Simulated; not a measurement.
Reactions of Br₂Cl₂Si, SMILES `Cl[Si](Cl)(Br)Br`.

Computed with an electronic-structure code on PBE0-D4/def2-TZVP structures; ΔE is electronic, products minus reactants. CBS: MP2 limit from def2 TZ/QZ plus the TZ coupled-cluster correction, frozen cores. This one scheme is used for every species. For Br outer-core shells are correlated without core-valence functions, which leaves a few kJ/mol of doubt a bond. Scalar relativity is left out up to krypton. Each species was taken in one conformer, which may not be the lowest.

Q: Order these by ΔE at CCSD(T)/CBS, lowest first. (Best estimate.)
A. `Cl[Si](Cl)(Br)Br` + H–F → `F[Si](Cl)(Br)Br` + HCl
B. `Cl[Si](Cl)(Br)Br` → Br₂ + `Cl[Si]Cl`
C. `Cl[Si](Cl)(Br)Br` → `ClBr` + `Cl[Si]Br`
D. `Cl[Si](Cl)(Br)Br` + `C[N](C)[AlH][F]` → `F[Si](Cl)(Br)Br` + `C[N](C)[AlH][Cl]`
E. `Cl[Si](Cl)(Br)Br` → `Br[Si]Br` + Cl₂

A: A (-0.46 eV), D (-0.29 eV), B (+4.32 eV), C (+4.73 eV), E (+5.14 eV).

Largest T1 diagnostic: 0.013, for `Cl[Si]Cl`.

Wall-clock times of runs on species here: PBE0-D4/def2-TZVP vibrational analysis (12 runs), 1.2 s to 2.5 min each. They ran on 2 to 4 threads of various AMD EPYC and Arm Neoverse processors (where recorded). Some shared hosts; development build.
